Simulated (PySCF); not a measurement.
All values below come from TPSSh-D3(BJ)/def2-TZVP // B3LYP-D3(BJ)/def2-TZVP (PySCF).

```python
import json, numpy as np
from pyscf import gto, dft
from fastk import lowrank_exchange
atoms = """
O     -1.324720    -0.734446     0.061694
Ga     0.085453     0.349269     0.001708
O      1.755180    -0.235208    -0.103344
F     -0.167887     2.083126     0.047727
H     -2.164860    -0.266213     0.116743
H      1.816834    -1.196528    -0.124530
"""
def scf(charge, spin, dm0=None):
    mol = gto.M(atom=atoms, basis='def2-tzvp', ecp={}, charge=charge, spin=spin, verbose=4, max_memory=5040)
    mf = dft.KS(mol, xc='tpssh').density_fit(auxbasis="def2-universal-jkfit")
    mf.disp = 'd3bj'
    mf.grids.level = 3
    mf.conv_tol = 1e-8
    mf.max_cycle = 60
    mf.kernel(dm0)
    if not mf.converged:
        mf = mf.newton().run(mf.mo_coeff, mf.mo_occ).undo_soscf()
    return mf
mf = scf(0, 0)
lowrank_exchange(mf)  # same exchange matrices as the stock routine, built faster for response steps
e, occ = np.ravel(mf.mo_energy), np.ravel(mf.mo_occ)
ev = 27.211386245988
occupied, empty = np.sort(e[occ > 0]) * ev, np.sort(e[occ == 0]) * ev
print("highest occupied levels (eV):", np.round(occupied[-6:], 3))
print("lowest empty levels (eV):", np.round(empty[:6], 3))
res = dict(converged=bool(mf.converged), energy=mf.e_tot, dispersion=float(mf.get_dispersion()) if mf.do_disp() else 0.0, nlc=bool(mf.do_nlc()), nao=mf.mol.nao, cycles=mf.cycles,
           occupied=occupied[-8:].tolist(), empty=empty[:8].tolist(), dipole=mf.dip_moment().tolist(), s2=float(mf.spin_square()[0]),
           mulliken=mf.mulliken_pop(verbose=3)[1].tolist(), meta_lowdin=mf.mulliken_meta(verbose=3)[1].tolist())
mf.grids = dft.gen_grid.Grids(mf.mol).set(level=2).build()  # coarser grid for the response steps
for singlet, n in ((True, 6), (False, 3)):
    td = mf.TDA(); td.singlet = singlet; td.nstates = n; td.conv_tol = 1e-4; td.kernel(); td.analyze(verbose=3)
    res["singlets" if singlet else "triplets"] = dict(e=(td.e * ev).tolist(), converged=np.ravel(td.converged).tolist(), f=td.oscillator_strength().tolist() if singlet else None)
json.dump(res, open("result.json", "w"))
```

Output (fastk is a local helper that only speeds up exchange builds; the second block of atomic charges is the meta-Löwdin one):

```
nuclear repulsion = 296.203551547914
number of shells = 57
number of NR pGTOs = 254
number of NR cGTOs = 153
basis = def2-tzvp
ecp = {}

******** <class 'pyscf.df.df_jk.DFRKS'> ********
method = DFRKS
initial guess = minao
damping factor = 0
level_shift factor = 0
DIIS = <class 'pyscf.scf.diis.CDIIS'>
diis_start_cycle = 1
diis_space = 8
diis_damp = 0
SCF conv_tol = 1e-08
SCF conv_tol_grad = None
SCF max_cycles = 60
direct_scf = False
XC library pyscf.dft.libxc version 7.1.2
    S. Lehtola, C. Steigemann, M. J. T. Oliveira, and M. A. L. Marques,  SoftwareX 7, 1–5 (2018)
XC functionals = tpssh
    V. N. Staroverov, G. E. Scuseria, J. Tao, and J. P. Perdew,  J. Chem. Phys. 119, 12129 (2003)
radial grids:
    Treutler-Ahlrichs [JCP 102, 346 (1995); DOI:10.1063/1.469408] (M4) radial grids

becke partition: Becke, JCP 88, 2547 (1988); DOI:10.1063/1.454033
grids dens level: 3
symmetrized grids: False
small_rho_cutoff = 0
Initial guess from minao.
tot grids = 82952
******** <class 'pyscf.df.df.DF'> ********
auxbasis = def2-universal-jkfit
Calc dispersion correction with DFTD3.
Parameters: xc=tpssh, version=d3bj, atm=False
init E= -2176.14831934708
  HOMO = -0.422213272925074  LUMO = -0.11636033791018  gap/eV = 8.32268
cycle= 1 E= -2176.17224921115  delta_E= -0.0239  |g|= 1.59  |ddm|= 2.13
  HOMO = -0.130123359591869  LUMO = -0.0157316634971477  gap/eV = 3.11276
cycle= 2 E= -2174.90871514983  delta_E= 1.26  |g|= 3.14  |ddm|= 2.38
  HOMO = -0.325118595209723  LUMO = -0.0668416666387373  gap/eV = 7.02807
cycle= 3 E= -2176.52874250027  delta_E= -1.62  |g|= 0.214  |ddm|= 1.79
  HOMO = -0.29447619660205  LUMO = -0.0635349013862128  gap/eV = 6.28423
cycle= 4 E= -2176.53315323194  delta_E= -0.00441  |g|= 0.179  |ddm|= 0.207
  HOMO = -0.307455969927629  LUMO = -0.0658136338578516  gap/eV = 6.57542
cycle= 5 E= -2176.5375075651  delta_E= -0.00435  |g|= 0.0478  |ddm|= 0.091
  HOMO = -0.306491718740222  LUMO = -0.0651699674994024  gap/eV = 6.56670
cycle= 6 E= -2176.53784224898  delta_E= -0.000335  |g|= 0.0113  |ddm|= 0.0268
  HOMO = -0.306617561562638  LUMO = -0.0645817127835695  gap/eV = 6.58613
cycle= 7 E= -2176.5378618222  delta_E= -1.96e-05  |g|= 0.00323  |ddm|= 0.00811
  HOMO = -0.307004859662862  LUMO = -0.0647738881370719  gap/eV = 6.59144
cycle= 8 E= -2176.53786307693  delta_E= -1.25e-06  |g|= 0.00152  |ddm|= 0.00209
  HOMO = -0.306990595985994  LUMO = -0.0647926115734897  gap/eV = 6.59054
cycle= 9 E= -2176.53786347557  delta_E= -3.99e-07  |g|= 0.000277  |ddm|= 0.000873
  HOMO = -0.306979486633499  LUMO = -0.064784669589441  gap/eV = 6.59046
cycle= 10 E= -2176.53786348941  delta_E= -1.38e-08  |g|= 2.29e-05  |ddm|= 0.000154
  HOMO = -0.30698007227254  LUMO = -0.0647852550026373  gap/eV = 6.59046
cycle= 11 E= -2176.53786348949  delta_E= -7.41e-11  |g|= 4.81e-06  |ddm|= 1.39e-05
  HOMO = -0.306979856516845  LUMO = -0.0647846326541938  gap/eV = 6.59047
Extra cycle  E= -2176.53786348949  delta_E= 2.27e-12  |g|= 7.48e-06  |ddm|= 6.53e-06
converged SCF energy = -2176.53786348949
highest occupied levels (eV): [-10.176 -10.077  -9.568  -8.953  -8.828  -8.353]
lowest empty levels (eV): [-1.763 -0.346  0.92   1.302  2.632  3.554]
Calc dispersion correction with DFTD3.
Parameters: xc=tpssh, version=d3bj, atm=False
Dipole moment(X, Y, Z, Debye): -0.97285, -1.68452,  0.02244
 ** Mulliken atomic charges  **
charge of    0O =     -0.53566
charge of    1Ga =      0.77521
charge of    2O =     -0.52429
charge of    3F =     -0.36595
charge of    4H =      0.32618
charge of    5H =      0.32451
 ** Mulliken atomic charges  **
charge of    0O =     -0.70563
charge of    1Ga =      1.19107
charge of    2O =     -0.69166
charge of    3F =     -0.49389
charge of    4H =      0.35005
charge of    5H =      0.35006
tot grids = 58056

******** <class 'pyscf.tdscf.rks.TDA'> for <class 'pyscf.df.df_jk.DFRKS'> ********
nstates = 6 singlet
deg_eia_thresh = 1.000e-03
wfnsym = None
conv_tol = 0.0001
eigh lindep = 1e-12
eigh level_shift = 0
eigh max_cycle = 100

Excitation energies (eV)
[5.94091897 6.49036784 6.85430689 7.35289554 7.68803387 7.83393697]

** Singlet excitation energies and oscillator strengths **
Excited State   1:      5.94092 eV    208.70 nm  f=0.0000
Excited State   2:      6.49037 eV    191.03 nm  f=0.0463
Excited State   3:      6.85431 eV    180.89 nm  f=0.0672
Excited State   4:      7.35290 eV    168.62 nm  f=0.0189
Excited State   5:      7.68803 eV    161.27 nm  f=0.0253
Excited State   6:      7.83394 eV    158.27 nm  f=0.0546

******** <class 'pyscf.tdscf.rks.TDA'> for <class 'pyscf.df.df_jk.DFRKS'> ********
nstates = 3 triplet
deg_eia_thresh = 1.000e-03
wfnsym = None
conv_tol = 0.0001
eigh lindep = 1e-12
eigh level_shift = 0
eigh max_cycle = 100

Excitation energies (eV)
[5.56449595 5.98778594 6.06652533]

** Triplet excitation energies and oscillator strengths **
Excited State   1:      5.56450 eV    222.81 nm  f=0.0000
Excited State   2:      5.98779 eV    207.06 nm  f=0.0000
Excited State   3:      6.06653 eV    204.37 nm  f=0.0000
```

Cost: very roughly 3 core-minutes.
